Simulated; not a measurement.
**Which method gave which barrier?**

Saddle point of C2H7AlClN, closed shell (C₂H₇AlClN ([CH3][NH][Al]([CH3])[Cl]) → CH₃AlClN ([CH3][N][Al][Cl]) + CH₄; bonds formed: C2–H5; bonds broken: Al1–C2, N3–H5), PBE0-D4/def2-TZVP structure:

```xyz
12
angstrom
Al 0.5689 -0.0258 1.0696
C 1.1972 1.4543 -0.3809
N -0.5901 -0.6200 0.0185
C -1.6419 -1.5246 -0.2967
H 0.2811 0.6006 -0.5384
Cl 1.7396 0.1954 2.7902
H 2.2450 1.1425 -0.3720
H 1.0504 2.3019 0.2942
H 0.9989 1.8287 -1.3887
H -2.5878 -0.9959 -0.4795
H -1.4190 -2.0962 -1.2085
H -1.8424 -2.2608 0.4922
```

Computed with an electronic-structure code (basis: def2-TZVPP, with def2-QZVPP for the basis limit); correlated methods freeze the cores. B3LYP uses VWN-RPA correlation. Extrapolation: Hartree–Fock as exp(−7.88 √X), correlation as X^−2.97. Four methods, as single points on the PBE0-D4 structures, gave these electronic barriers from the start structure: 66.89, 74.97, 76.48, 94.23 kcal/mol.

Task: The methods were, in alphabetical order, B3LYP-D4, CCSD(T), HF, PBE-D4. Which gave which? (Judge from chemistry; the calculation decides.)

Result: Computed: PBE-D4 66.89; B3LYP-D4 74.97; CCSD(T) 76.48; HF 94.23 kcal/mol. For comparison, CCSD(T) at an estimated basis limit (MP2 extrapolated from triple and quadruple zeta, plus CCSD(T) − MP2 in triple zeta) gives 76.37 kcal/mol.

T1 diagnostic: at most 0.018. The end structure is not quite a true minimum (one mode of 37i cm⁻¹).

Labels in which every atom is bracketed show which atoms are joined, not bond orders.

For scale, one of the runs: CCSD(T)/def2-TZVPP, 275 basis functions, launched by `dft run in.yaml --threads 8 --pin off --events-out ev --progress --plain --max-ram 19148MiB`. Time: 2.2 min of wall clock on 8 CPU threads of an Arm Neoverse V1; the host was shared. Peak host memory: 7.2 GiB.
